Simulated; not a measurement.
Redistribution: C2BrF3 + CH2BrI → C2F3I + CH2Br2

Gas-phase species: C2BrF3 (bromotrifluoroethene) `FC(F)=C(F)Br`, singlet; CH2BrI (bromoiodomethane) `BrCI`, singlet; C2F3I (trifluoroiodoethylene) `FC(F)=C(F)I`, singlet; CH2Br2 (dibromomethane) `BrCBr`, singlet. The partners trade Br for I; both sit on C, so the bond types are kept.

Shapes, held fixed at every level: PBE0-D4/def2-TZVP. Programs: an electronic-structure code. The zero-point and thermal change to 298 K, harmonic and unscaled (PBE0-D4/def2-TZVP), is +0.4 kJ/mol.

Estimate ΔH(298 K) of this reaction.

The highest level, CCSD(T)/def2-TZVPP, gives ΔH(298 K) = +0.2 kJ/mol; the levels span -0.6 to +1.5. That is about zero within the method's error. They disagree on the sign: 5 of 8 are positive. The column of differences is taken from that level and isn't an error. No measured value is set beside it here. For atoms past krypton def2 sets carry core potentials with scalar relativity. Relativity is left out for Br. Outer-core shells of Br, I are correlated, in sets that cover them unevenly. Core time is wall time times threads, on shared x86 and Arm servers, and rough.

```csv
level,kind,ΔH(298 K) (kJ/mol),less CCSD(T)/def2-TZVPP,core time (sum over the molecules)
SPW92/def2-TZVPP,LDA,+1.5,+1.3,9.9 s
B3LYP-D4/def2-TZVPP,global hybrid,-0.4,-0.6,33 s
BHLYP-D4/def2-TZVPP,global hybrid,0.0,-0.2,24 s
PBE0-D4/def2-TZVPP,global hybrid,+0.8,+0.6,23 s
wB97M-V/def2-TZVPP,range-separated hybrid,-0.6,-0.8,78 s
wB97X-V/def2-TZVPP,range-separated hybrid,-0.6,-0.8,55 s
MP2/def2-TZVPP,perturbation theory,+1.4,+1.2,–
CCSD(T)/def2-TZVPP,coupled cluster or CI,+0.2,0.0,–
```

Timing: 32 timed runs behind this (inputs of 5 to 6 atoms) took 0.6 to 80 s of wall time each (median 3.2 s), on 2 to 4 threads of Arm Neoverse V1 or Intel Xeon at 2.6 GHz (where recorded). Of these: PBE0-D4/def2-TZVPP single point (4 runs), 1.3 to 2.1 s each; PBE0-D4/def2-TZVP vibrational analysis (4 runs), 26 to 73 s each. Each time covers all that its run computed. Some hosts were shared, and the program was a development build.
